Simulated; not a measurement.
`O=CBBr` + CH₃OH → `COBBr` + `C=O` at 500 K and 1 bar (ligand exchange at a B–C bond).

Program: an electronic-structure code. Geometries: PBE0-D4/def2-TZVP. ΔE: electronic, gas phase. CBS: MP2 limit from def2 TZ/QZ plus the TZ coupled-cluster correction, frozen cores. This one scheme is used for every species. For Br outer-core shells are correlated without core-valence functions, which leaves a few kJ/mol of doubt a bond. Scalar relativity is left out up to krypton. Each species was taken in one conformer, which may not be the lowest.

| species | CCSD(T)/CBS energy (Eh) | H − E (kJ/mol) | S (J/(mol·K)) |
| --- | --- | --- | --- |
| `O=CBBr` | -2712.53327 | 113.2 | 354.3 |
| CH₃OH | -115.61712 | 157.0 | 265.4 |
| `COBBr` | -2713.81497 | 182.3 | 359.7 |
| `C=O` | -114.39408 | 87.9 | 238.5 |

H − E and S are ideal-gas, rigid-rotor, harmonic terms from PBE0-D4/def2-TZVP, for one conformer and one mirror image of each species. 1 Eh = 2625.50 kJ/mol, R = 8.31446 J/(mol·K).

By hand: ΔE, ΔH, ΔS and ΔG.

ΔE = (-2713.81497) + (-114.39408) − (-2712.53327) − (-115.61712) = -0.05866 Eh = -154.0 kJ/mol. Δ(H − E) = 182.3 + 87.9 − 113.2 − 157.0 = 0.0, so ΔH = -154.0 kJ/mol. ΔS = 359.7 + 238.5 − 354.3 − 265.4 = -21.5 J/(mol·K). ΔG = -154.0 − 500 × (-21.5)/1000 = -143.2 kJ/mol.

By hand: the equilibrium constant, and the temperature at which ΔG would vanish if ΔH and ΔS stayed fixed.

log₁₀ K = −ΔG/(RT ln 10) = 15.0. ΔG = 0 at ΔH/ΔS = 7163 K, far beyond where these terms or the molecules hold.

ΔH outweighs TΔS. A doubt of 5 kJ/mol in ΔE shifts log₁₀ K by 0.5 here. Other conformers and mirror images would add mixing entropy, several J/(mol·K) or more a flexible species. These are equilibria of isolated gas molecules and say nothing of rates. Largest T1 diagnostic: 0.015 (customary marks: 0.02 for closed shells, 0.045 for open ones).

Wall times of runs on species here (4 to 8 atoms): PBE0-D4/def2-TZVP relaxation (4 runs), 4.1 s to 2.3 min each; PBE0-D4/def2-TZVP vibrational analysis (4 runs), 4 s to 4.5 min each. They ran on 2 threads of AMD EPYC 7571 (where recorded). Some hosts were shared with other jobs. The program was a development build.
